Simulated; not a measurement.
Question: Species: Po XXXIX. Configuration: [Kr] 4d10. All-electron calculation, scalar-relativistic Kohn-Sham, SCAN, spin-polarised, spherical densities, finite nucleus; meta-GGA in the generalised Kohn-Sham scheme; Fermi nuclear charge, rms radius 5.5628 fm. Program: a radial shooting solver on a logarithmic mesh with Libxc functionals. Some entries of the table are withheld. Estimate them.

orbital  occ.  eigenvalue (hartree)  <1/r> (bohr^-1)  r(max) (bohr)
1s          2             -3487.270            105.2       0.009479
2s          2             -678.2139            24.75        0.05522
2p          6             -587.0340            21.54        0.04623
3s          2             -208.8092            9.231         0.1554
3p          6             -182.6296            8.307         0.1559
3d         10             -156.9307              (1)         0.1273
4s          2             -87.55269            4.262         0.3379
4p          6             -78.21250            3.898            (2)
4d         10             -68.10025            3.620         0.3498

Answer: 
(1) 3d <1/r> (bohr^-1): 7.760
(2) 4p r(max) (bohr): 0.3528

Time and hardware: the calculation behind this took 0.19 s of wall time on one thread (processor not recorded).
